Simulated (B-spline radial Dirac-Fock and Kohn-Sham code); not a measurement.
## Core and valence levels of Fr⁵⁹⁺

System: Fr⁵⁹⁺, configuration [Ar] 3d10; nuclear rms radius 5.6951 fm (A = 223).

Input file task.json (cfg lists n, l and occupation; rrms is the nuclear radius in fm):

```json
{"items": [{
  "Z": 87,
  "q": 59,
  "cfg": [[1, 0, 2], [2, 0, 2], [2, 1, 6], [3, 0, 2], [3, 1, 6], [3, 2, 10]],
  "A": 223,
  "rrms": 5.6951,
  "do": ["binding"]
}]}
```

Run with: `python xray_run.py task.json out`

These are calculated numbers from a radial finite-basis atomic code; the model is Dirac-Fock ΔSCF + Breit + QED. Correlation energy is missing from these numbers. Energies are counted from the vacuum level.

All terms are in eV, carry their sign (relaxation lowers the binding energy) and add up to the binding energy; ⟨r⟩ is the mean radius of the orbital in the initial state.

```
subshell  −ε (Koopmans)  relaxation    Gaunt  retardation  self-energy  vacuum polarisation  binding energy  ⟨r⟩ (bohr)
      1s       105449.2      -55.64  -433.55        40.68      -273.59                63.12        104790.2       0.015
      2s        22306.8      -19.80   -52.56         4.00       -43.50                 9.57         22204.5       0.061
   2p1/2        21592.3      -24.36   -88.63         8.82        -2.94                 0.93         21486.2       0.050
   2p3/2        18661.7      -20.08   -58.12        13.32        -4.08                -0.26         18592.5       0.059
      3s         8023.4       -3.01   -11.91         1.01       -10.75                 2.33          8001.0       0.156
   3p1/2         7710.5       -3.74   -19.41         1.76        -1.12                 0.27          7688.3       0.147
   3p3/2         7004.7       -2.83   -12.64         3.00        -1.25                -0.06          6990.9       0.163
   3d3/2         6523.1       -4.26    -9.54         1.04         0.50                -0.07               ?       0.141
   3d5/2         6374.9       -3.81    -7.04         1.12         0.12                -0.07          6365.2       0.145
```

Q: Which binding energy belongs in the row of 3d3/2?

A: 6510.7 eV, the sum of the terms in that row (to rounding).

For the deepest level, K (1s), the Breit terms make up -0.375 % of the binding energy, QED -0.201 % and orbital relaxation -0.053 %.

Spin-orbit splittings: 2p 2893.7 eV, 3p 697.3 eV, 3d 145.5 eV.

Going to the tabulated ground configuration of the next ion removes an electron from M5 (3d5/2), computed at 6365.2 eV. NIST lists 6365 ± 7 eV as the ionisation energy of this species (theoretical), -0.18 eV from the computed value, within the stated uncertainty.
